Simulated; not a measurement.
Program: an electronic-structure code. Geometries: PBE0-D4/def2-TZVP. ΔE: electronic, gas phase. CCSD(T)/CBS is the MP2 limit (def2-TZVPP, def2-QZVPP) plus CCSD(T) − MP2 in def2-TZVPP, frozen cores. For Br, Ga outer-core shells are correlated without core-valence functions, which leaves a few kJ/mol of doubt a bond. Scalar relativity is left out up to krypton. One conformer a species, not always the lowest.

Consider the redistribution: `[OH][Ga]([Br])[O][SiH3]` + `CB(C)O` → `CB(O)[SiH3]` + `C[O][Ga]([OH])[Br]`.

```json
{"species": "`[OH][Ga]([Br])[O][SiH3]`", "CCSD(T)/CBS(def2) energy (Eh)": "-4939.25159"}
{"species": "`CB(C)O`", "CCSD(T)/CBS(def2) energy (Eh)": "-180.36349"}
{"species": "`CB(O)[SiH3]`", "CCSD(T)/CBS(def2) energy (Eh)": "-431.35573"}
{"species": "`C[O][Ga]([OH])[Br]`", "CCSD(T)/CBS(def2) energy (Eh)": "-4688.17187"}
```

Question: Work out ΔE.

Answer: ΔE = (-431.35573) + (-4688.17187) − (-4939.25159) − (-180.36349) = 0.08748 Eh = +229.7 kJ/mol.

Largest T1 diagnostic among the species: 0.013.

From BLYP to BHLYP (50 % exact exchange), in def2-TZVPP and without D4, ΔE moves by +25.5 kJ/mol. At CCSD(T), def2-SVP lies −19.3 kJ/mol from the extrapolated value and def2-TZVPP −2.1 kJ/mol.

Wall times of runs on species here: PBE0-D4/def2-TZVP vibrational analysis (4 runs), 56 s to 9.2 min each. They ran on 2 threads of AMD EPYC 7R13 or Intel Xeon Platinum 8259CL (where recorded), plus one NVIDIA H100 GPU for 2 of the runs. Some shared hosts and GPUs; development build.
